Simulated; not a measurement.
Results of a calculation; reference values are marked as such.
All-electron atom: neutral livermorium in [Rn] 5f14 6d9 7s2 7p5 (a chosen configuration; the ground configuration is not known).

Code: a radial shooting solver on a logarithmic mesh with Libxc functionals. Model: Dirac Kohn-Sham, PBEsol, spin-unpolarised, spherical densities, finite nucleus; open shells fill j = l - 1/2 first; Fermi nuclear charge, rms radius 6.12 fm (estimated from 0.836 A^(1/3) + 0.57 fm).

Energy parts (eV):
part                       energy
total                 -1421164.69
kinetic                2119143.84
electron-nucleus      -4018773.47
Hartree                 498731.07
exchange-correlation    -20266.14

Orbitals (lengths in bohr, moments of r in powers of bohr; <r^-3> diverges for s and p1/2; r(90%) holds 90 % of the orbital's charge):
orbital  occ.  eigenvalue (eV)  r(90%)      <r^4>  <r^-3>
1s1/2       2        -210919.4  0.0176  4.954e-08       -
2s1/2       2        -43640.33  0.0610  5.764e-06       -
2p1/2       2        -42716.50  0.0509  2.898e-06       -
2p3/2       4        -29405.41  0.0699  9.982e-06   85100
3s1/2       2        -11800.82   0.150  0.0002103       -
3p1/2       2        -11309.15   0.141  0.0001662       -
3p3/2       4        -8070.420   0.176  0.0004038   23550
3d3/2       4        -7261.349   0.155  0.0002407    4279
3d5/2       6        -6734.960   0.164  0.0002988    2751
4s1/2       2        -3440.336   0.309   0.003933       -
4p1/2       2        -3190.304   0.305   0.003723       -
4p3/2       4        -2256.398   0.368   0.007934    7023
4d3/2       4        -1859.590   0.363   0.007405    1257
4d5/2       6        -1715.142   0.379   0.008818   776.7
4f5/2       6        -1195.790   0.360   0.006998   213.9
4f7/2       8        -1152.784   0.367   0.007586   192.1
5s1/2       2        -933.0048   0.595    0.05539       -
5p1/2       2        -817.6279   0.606    0.05920       -
5p3/2       4        -542.7575   0.728     0.1239    2062
5d3/2       4        -372.7377   0.776     0.1580   338.0
5d5/2       6        -334.9055   0.811     0.1891   204.2
6s1/2       2        -192.0161    1.18     0.8704       -
6p1/2       2        -147.8331    1.26      1.098       -
5f5/2       6        -131.8818   0.947     0.3476   43.84
5f7/2       8        -123.3414   0.969     0.3819   38.74
6p3/2       4         -84.6825    1.56      2.636   447.7
6d3/2       4         -31.7980    1.96      6.525   53.26
6d5/2       5         -26.0294    2.10      8.581   30.50
7s1/2       2         -22.5621    2.77      26.07       -
7p1/2       2         -11.6715    3.33      54.18       -
7p3/2       3          -4.5828    4.80      232.5   41.03

The highest occupied level is 7p3/2 at -4.583 eV. Summed over all electrons, <r^2> = 98.77 bohr^2, which gives a Langevin (diamagnetic) susceptibility term of -78.2 x 10^-6 cm^3/mol. The electron density at the nucleus is 5.044e+07 e/bohr^3.

The calculation behind this took 0.39 s (wall time) on one thread (processor not recorded).
